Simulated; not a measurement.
`[AlH2][CH2][SiH2]CCl` + `[CH2]1[NH][AlH]1` → `[AlH2][N]1[CH2][AlH]1` + `C[SiH2]CCl` at 400 K and 1 bar (ligand exchange at the Al–C bond).

Program: an electronic-structure code. Geometries: PBE0-D4/def2-TZVP. ΔE: electronic, gas phase. CCSD(T)/CBS adds triple-zeta CCSD(T) − MP2 to the extrapolated MP2 energy (def2 sets, frozen cores). Each species was taken in one conformer, which may not be the lowest.

| species | CCSD(T)/CBS energy (Eh) | H − E (kJ/mol) | S (J/(mol·K)) |
| --- | --- | --- | --- |
| `[AlH2][CH2][SiH2]CCl` | -1071.79074 | 264.9 | 443.5 |
| `[CH2]1[NH][AlH]1` | -337.12157 | 146.5 | 291.6 |
| `[AlH2][N]1[CH2][AlH]1` | -579.76217 | 166.0 | 360.1 |
| `C[SiH2]CCl` | -829.18668 | 246.6 | 367.8 |

H − E and S are ideal-gas, rigid-rotor, harmonic terms from PBE0-D4/def2-TZVP, for one conformer and one mirror image of each species. 1 Eh = 2625.50 kJ/mol, R = 8.31446 J/(mol·K).

Q: By hand: ΔE, ΔH, ΔS and ΔG.

A: ΔE = (-579.76217) + (-829.18668) − (-1071.79074) − (-337.12157) = -0.03654 Eh = -95.9 kJ/mol. Δ(H − E) = 166.0 + 246.6 − 264.9 − 146.5 = 1.2, so ΔH = -94.7 kJ/mol. ΔS = 360.1 + 367.8 − 443.5 − 291.6 = -7.2 J/(mol·K). ΔG = -94.7 − 400 × (-7.2)/1000 = -91.8 kJ/mol.

Q: By hand: the equilibrium constant, and the temperature at which ΔG would vanish if ΔH and ΔS stayed fixed.

A: log₁₀ K = −ΔG/(RT ln 10) = 12.0. ΔG = 0 at ΔH/ΔS = 13153 K, far beyond where these terms or the molecules hold.

The number of gas molecules stays the same, so ΔS is small and ΔH decides. A doubt of 5 kJ/mol in ΔE shifts log₁₀ K by 0.7 here. Other conformers and mirror images would add mixing entropy, several J/(mol·K) or more a flexible species. Modes under 60 cm⁻¹, often nearly free rotors, make the harmonic entropy too high. These are equilibria of isolated gas molecules and say nothing of rates. Largest T1 diagnostic: 0.015 (customary marks: 0.02 for closed shells, 0.045 for open ones).

Wall times of runs on species here (7 to 13 atoms): PBE0-D4/def2-TZVP relaxation (4 runs), 12 s to 2.6 min each; PBE0-D4/def2-TZVP vibrational analysis (4 runs), 42 s to 8.9 min each. They ran on 2 to 4 threads of AMD EPYC 7571 or Arm Neoverse V2. The hosts were shared, so the times are rough. The program was a development build.
